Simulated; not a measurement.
A set of 12 reactions (group exchange), with CCSD(T)/CBS values in kJ/mol:

```csv
reaction,ΔE
`CC1C=C1` + `[CH3][SbH2]` → `C[CH2][SbH2]` + `C1=CC1`,13.0
`O[SiH](I)CF` + `CC(=N)CBr` → `C[SiH](I)CF` + `N=C(O)CBr`,78.0
`C/C=C/CCl` + `BN` → `C/C=C\BN` + `CCl`,-38.2
`CCCCCCCCO` + `CC` → `CCCCCCCO` + `CCC`,0.0
`[F][Ga]([SiH3])[Cl]` + `Cc1ccncc1` → `C[SiH2][Ga]([F])[Cl]` + `c1ccncc1`,-30.0
`C[SiH2]C` + `F[SiH2]Cl` → `C[SiH2][SiH](F)Cl` + CH₄,-1.9
`CC(=N)CCl` + `C1COC1` → `CC1COC1` + `N=CCCl`,13.2
`C[Se][AsH2]` + `C[O][SnH3]` → `C[O][SnH2][Se]C` + `[AsH3]`,-57.7
`[SH][GaH][Cl]` + `CCN` → `[Cl][GaH2]` + `NCCS`,143.1
`[AlH2][O][SiH2]S` + `C/C=C(\C)Br` → `C/C=[C](\[AlH2])Br` + `CO[SiH2]S`,222.7
`COC#C[SiH3]` + `[F][GeH2][AlH2]` → `[F][GeH]([AlH2])[SiH3]` + `C#COC`,26.1
`[SeH][SiH]1C[SiH2]1` + `BC` → `CB[SiH]1C[SiH2]1` + H₂Se,28.2
```

Isolated molecules relaxed with PBE0-D4/def2-TZVP; ΔE leaves out vibrations. CCSD(T)/CBS is the MP2 limit (def2-TZVPP, def2-QZVPP) plus CCSD(T) − MP2 in def2-TZVPP, frozen cores. This one scheme is used for every species. Double bonds are as drawn, so ΔE can hold a change between cis and trans. DFT in def2-TZVPP. B3LYP here is the variant with VWN-RPA as its local correlation; programs differ in this. def2 core potentials past Kr. For As, Br, Ga, Ge, I, Sb, Se, Sn outer-core shells are correlated without core-valence functions, which leaves a few kJ/mol of doubt a bond. Scalar relativity is left out up to krypton. Each species was taken in one conformer, which may not be the lowest.

Give the mean, mean absolute and largest difference (level minus CCSD(T)/CBS, kJ/mol) for: PBE-D4, r2SCAN-D4, B3LYP-D4, ωB97X-V, ωB97M-V, B2PLYP, PBE, PBE0, CCSD/def2-TZVPP, HF/def2-QZVPP, MP2/def2-QZVPP, SCS-MP2/def2-QZVPP, HF/CBS(def2), CCSD/CBS(def2). (Estimate.)

The program gave:
```csv
level,mean,mean absolute,largest
PBE-D4,-6.2,8.4,-24.6
r2SCAN-D4,-1.5,4.0,-11.7
B3LYP-D4,-0.2,3.0,9.3
ωB97X-V,0.2,4.2,-10.5
ωB97M-V,-0.2,2.8,8.4
B2PLYP,2.1,2.6,10.3
PBE,-5.2,7.8,-21.2
PBE0,-2.4,5.1,-15.4
CCSD/def2-TZVPP,2.2,2.4,8.5
HF/def2-QZVPP,10.8,11.0,67.4
MP2/def2-QZVPP,2.3,2.5,9.7
SCS-MP2/def2-QZVPP,3.7,4.0,9.8
HF/CBS(def2),10.8,11.0,67.4
CCSD/CBS(def2),1.6,1.8,11.6
```

The largest T1 diagnostic in the set is 0.013, for `[F][Ga]([SiH3])[Cl]` (customary mark 0.02).

CCSD(T)/CBS is a level of theory with its own doubt, and the functionals carry their triple-zeta basis error, so these figures describe this set and don't rank the functionals.

Wall-clock times of runs on species here (3 to 27 atoms): PBE-D4/def2-TZVPP single point (48 runs), 0.3 to 15 s each on 2 to 5 threads, plus one NVIDIA H100 GPU for 4 of the runs; wB97X-V/def2-TZVPP single point (48 runs), 0.75 to 15 s each on 2 to 5 threads, plus one NVIDIA H100 GPU for 4 of the runs; CCSD(T)/def2-QZVPP single point (12 runs), 4.8 s to 4.8 min each on 2 to 4 threads, plus one NVIDIA H100 GPU for 5 of the runs; PBE0-D4/def2-TZVP vibrational analysis (32 runs), 1.7 s to 4.3 min each on 2 to 4 threads, plus one NVIDIA H100 GPU for 3 of the runs. They ran on various AMD EPYC, Arm Neoverse and Intel Xeon processors (where recorded). Some hosts and some GPUs were shared with other jobs. The program was a development build.
